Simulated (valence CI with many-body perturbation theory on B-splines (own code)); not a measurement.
Ladder of approximations for Pa XXVIII

Calculated by relativistic CI+MBPT: four valence electrons over a frozen Dirac-Fock core [Kr] 4d10 4f14, a basis of 11 s, 11 p, 9 d, 7 f, 5 g, 2 h, 1 i functions for each j, with the one-electron correlation potential Σ1 (screened to all orders), the two-electron term Σ2, the three-electron term Σ3, Breit, model QED; selected single and double excitations, second order for the rest (own B-spline code, finite nucleus).

No measured spectrum was set against this ion. As an estimate, large intervals hold to a few tenths of a per cent, small ones and those within an open d or f shell to about a per cent. The list stops below the first excitations out of the core.

Each rung adds one term. CI alone is the Dirac-Coulomb CI over the frozen core; QED comes last and gives the full result, which names the levels. Energies are above (5s^2 5p1/2^2) J=0 on the same rung, in cm⁻¹.

Levels are named by their leading jj configuration (3d3/2^4 stands for four electrons in 3d with j = 3/2), which in mixed levels can hold well under half, so a name can repeat and another be missing.

```csv
Level,CI alone,+ Σ1,+ Σ2,+ Σ3,+ Breit,Full
(5s^2 5p1/2 5p3/2) J=1,490600,495773,499204,499378,493775,494087
(5s^2 5p1/2 5p3/2) J=2,511786,516986,519747,519847,514195,514504
(5s 5p1/2^2 5p3/2) J=2,1003910,1009620,1015750,1015950,1014000,1008960
(5s^2 5p3/2^2) J=2,1018930,1029320,1035130,1035320,1024140,1024740
(5s^2 5p3/2^2) J=0,1064920,1075360,1079610,1079660,1068580,1069170
(5s 5p1/2^2 5p3/2) J=1,1078060,1083920,1083100,1083170,1081170,1076230
```

Question: How does the ionisation energy move along the ladder, and which term matters most?

Answer: CI alone 864.38, + Σ1 867.27, + Σ2 868.08, + Σ3 868.01, + Breit 866.68, + QED 866.64 eV. The largest step is Σ1, 2.90 eV. NIST lists 880 ± 40 eV (theoretical).

The run behind this took 71 s of wall time on one thread of Intel Xeon 6975P-C (Granite Rapids). The host was shared with other jobs.
